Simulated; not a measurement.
Coupled-cluster diagnostics for W(C5H4Me)2H2 (C12H16W).

Geometry of the singlet (PBE-D4/def2-SVP):

Cartesian coordinates in Å:
```
W -0.0170 -0.4170 0.1431
C 1.4264 -0.2083 -1.7453
C 1.3223 0.7363 -2.9053
C 2.1299 0.0376 -0.5134
C 2.0791 -1.1789 0.2731
C 1.3146 -2.1654 -0.4621
C 0.9262 -1.5460 -1.7007
H 0.3899 0.5705 -3.4786
H 2.1806 0.5857 -3.5953
H 1.3352 1.7908 -2.5695
H 2.6770 0.9552 -0.2695
H 2.5863 -1.3434 1.2300
H 1.1365 -3.2084 -0.1798
H 0.3316 -2.0189 -2.4908
C -1.5837 0.9616 1.3010
C -2.3308 2.1602 0.7973
C -2.0625 -0.3845 1.3143
C -1.1041 -1.2315 1.9728
C -0.0054 -0.3778 2.3766
C -0.2945 0.9743 1.9418
H -1.6382 2.9434 0.4341
H -2.9440 2.5968 1.6147
H -3.0111 1.8917 -0.0334
H -3.0128 -0.7156 0.8801
H -1.2326 -2.2955 2.1978
H 0.8651 -0.6877 2.9653
H 0.3056 1.8698 2.1386
H -0.5233 0.8799 -0.8552
H -1.2465 -1.1751 -0.7815
```

In the def2 sets W takes a core potential; there is no spin–orbit coupling. Correlated methods freeze 12 core orbitals; core or outer-core shells of W are correlated, in sets that lack core-valence functions.

Q: Estimate the CCSD(T) correlation energy, the shares of MP2 and (T), T1 and the reference's ⟨S²⟩ for: charge 0, singlet, own geometry in def2-SVP; and the rough time on 2 threads of AMD EPYC 7R13 on a shared host and a share (18 GiB) of an NVIDIA H100 80GB HBM3.

A: 
```json
{"state": "charge 0, singlet, own geometry", "basis": "def2-SVP", "correlation (eV)": "-59.806", "MP2 share (%)": "94.6", "(T) share (%)": "4.6", "T1": "0.015", "⟨S²⟩ (pure)": "0.00 (0.00)", "wall time": "28 s"}
```
Customary marks for T1 are 0.02 (closed shells), 0.045 (open shells) and about 0.05 (3d metals). T1 stays under 0.02 throughout.
